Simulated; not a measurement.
Relaxations of different proposals for one formula. C2H10Ge2. Multiplicity 1 throughout.

Calculation: B3LYP (VWN5)/def2-TZVP, restricted.

```csv
,start,first stationary point,final structure,point group,ΔE (kcal/mol)
A,C[CH2][GeH2][GeH3],minimum,same bonds,C1,8.9
B,[CH3][GeH]([CH3])[GeH3],minimum,same bonds,Cs,0.0
C,[CH3][GeH2][GeH2][CH3],minimum,same bonds,C2h,0.3
D,[CH3][GeH2][CH2][GeH3],minimum,same bonds,C1,11.8
E,C[CH]([GeH3])[GeH3],minimum,same bonds,Cs,22.4
F,[GeH3][CH2][CH2][GeH3],minimum,same bonds,C2,23.6
```

ΔE is the electronic energy of the final structure above the lowest one found. Bonds are judged by distance (1.2 times the sum of covalent radii, 1.32 for bridging hydrogen, 1.5 where pieces are held stiffly; atoms across a flat four-ring of two O, N, S or halogen bridges, and doubly bridged s-block atoms, are not joined). A few starts can't show that the lowest structure is among them. Each isomer stands in the conformation that its start led to.
